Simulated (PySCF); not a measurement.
These compounds are isomers of formula C₇H₁₂NPSi.

A. SMILES c1([SiH3])ncc(C(C)C)pc1
B. SMILES C[Si](C)(C)c1cncpc1
C. SMILES C[Si](C)(C)c1cpccn1
D. SMILES C1=C(N(C)[SiH2]P)C=CC=C1
E. `InChI=1S/C7H12NPSi/c1-10(2,3)7-4-5-9-6-8-7/h4-6H,1-3H3`

Spectrum 1. 1H NMR (300 MHz, computed): δ 7.52 (m, 2H), 7.13 (t, 1H), 6.66 (d, 2H), 5.47 (m, 2H), 3.09 (s, 3H), 1.21 (m, 2H). 13C{1H} NMR (computed): δ 155.1 (C), 134.5 (CH), 124.7 (CH), 123.6 (CH), 38.9 (CH3).

Spectrum 2. 1H NMR (300 MHz, computed): δ 9.32 (m, 1H), 9.25 (m, 1H), 4.66 (s, 3H), 2.84 (m, 1H), 1.55 (d, 6H). 13C{1H} NMR (computed): δ 185.9 (C), 167.1 (C), 163.4 (CH), 153.8 (CH), 41.9 (CH), 32.4 (CH3).

Spectrum 3. 1H NMR (300 MHz, computed): δ 9.38 (m, 1H), 9.17 (m, 1H), 8.77 (m, 1H), 0.33 (s, 9H). 13C{1H} NMR (computed): δ 177.0 (C), 162.4 (CH), 155.1 (CH), 154.4 (CH), -0.8 (CH3).

Spectrum 4. 1H NMR (300 MHz, computed): δ 10.86 (m, 1H), 9.57 (m, 1H), 7.90 (m, 1H), 0.33 (s, 9H). 13C{1H} NMR (computed): δ 189.5 (CH), 173.2 (CH), 172.0 (C), 132.6 (CH), -1.4 (CH3).

Spectrum 5. 1H NMR (300 MHz, computed): δ 10.76 (m, 1H), 9.73 (m, 1H), 9.26 (m, 1H), 0.32 (s, 9H). 13C{1H} NMR (computed): δ 192.1 (CH), 180.1 (CH), 155.7 (CH), 140.9 (C), -0.8 (CH3).

[PySCF 2.14: GFN2-xTB structure; PBE0/pcSseg-1 with gauge-including orbitals; one averaged value for each set of equivalent atoms; in vacuum; non-relativistic; one conformer]

Referencing at the same level of theory: TMS for 1H and 13C. Splittings of carbon signals by F and P are missing where no couplings were computed. Where no couplings were computed, multiplicities follow the n + 1 count of equivalent neighbours, and m marks all less simple cases (inequivalent or close neighbours, rings, F or P nearby). Shifts are as computed. Against solution values, carbons near 30 ppm lie about +3 ppm off and those near 130 ppm about +5 ppm. Of 1211 compounds with measured shifts, 218 miss one by over three times the rms of a fit or turn the order of signals round; such compounds aren't used in these exercises.

Task: Which spectrum belongs to which compound?

Result: 1–D, 2–A, 3–C, 4–E, 5–B.

- Spectrum 1 (D): 5 13C signals; δC 155.1 is an aromatic carbon bearing nitrogen; δC 134.5 is an aromatic CH.
- Spectrum 2 (A): 6 13C signals; δC 153.8 is an aromatic CH next to a ring nitrogen; δC 41.9 is an sp3 CH on an aromatic ring.
- Spectrum 3 (C): 5 13C signals; δC 154.4 is an aromatic CH next to a ring nitrogen; δC -0.8 is a methyl carbon bonded to Si.
- Spectrum 4 (E): 5 13C signals; δC 189.5 is an aromatic CH next to a ring nitrogen; δC 132.6 is an aromatic CH.
- Spectrum 5 (B): 5 13C signals; δC 192.1 is an aromatic CH next to a ring nitrogen; δC 155.7 is an aromatic CH next to a ring nitrogen.

Run times: 5 timed runs behind this (PBE0/pcSseg-1 NMR shielding; inputs of 22 atoms) took 46 s to 2 min of wall time each (median 63 s), on one thread of various AMD EPYC, Arm Neoverse and Intel Xeon processors (where recorded). Some hosts were shared with other jobs, which can slow a run.
